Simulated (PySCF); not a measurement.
A GIAO shielding run with PySCF 2.14.0 with density-fitted response routines (density fitting, scalar relativity only through the core potential, gas phase) on Hf(C5H4SiH3)Cl3, C5H7Cl3HfSi:

```
$ OMP_NUM_THREADS=1 python probes_run.py task.json out

{"job": {"kind": "nmr", "xc": "B3LYP", "basis": {"default": "pcSseg-1", "Hf": "def2-TZVP"}, "pop": false}, "charge": 0, "multiplicity": 1}
Hf    -0.238551     0.577732    -1.521298
C      0.226680    -0.465599     0.678124
Si     1.163889    -2.093647     0.766409
C      0.785826     0.846921     0.734049
C     -0.260589     1.792258     0.672692
C     -1.486933     1.080970     0.591207
C     -1.189558    -0.299159     0.605486
H      0.383447    -3.140800     0.048026
H      1.329784    -2.490386     2.196710
H      2.505676    -1.919860     0.141579
H      1.849795     1.079314     0.782606
H     -0.148712     2.876390     0.661261
H     -2.478429     1.525996     0.508578
H     -1.919639    -1.105451     0.538657
Cl     1.981768     0.574977    -2.308588
Cl    -1.270144     2.447977    -2.509325
Cl    -1.262851    -1.288226    -2.525901
```

Hardware: 1 thread of an Arm Neoverse V2, shared host. The job also computes ring-centre shieldings.

Task: How large is the calculation?

Result: 114 electrons, 256 basis functions and 1440 auxiliary functions.

Task: How long does it take, and how much memory does it need?

Result: 73 s of wall time, with 13 SCF cycles and 4 response iterations; peak memory 1.5 GiB. Times on a shared host scatter by some tens of per cent.

Task: And these other runs on the same molecule and hardware: GIAO shielding at PBE0/pcSseg-1 (def2-TZVP on Hf)?

Result: PBE0/pcSseg-1 (def2-TZVP on Hf): 256 functions, 94 s.
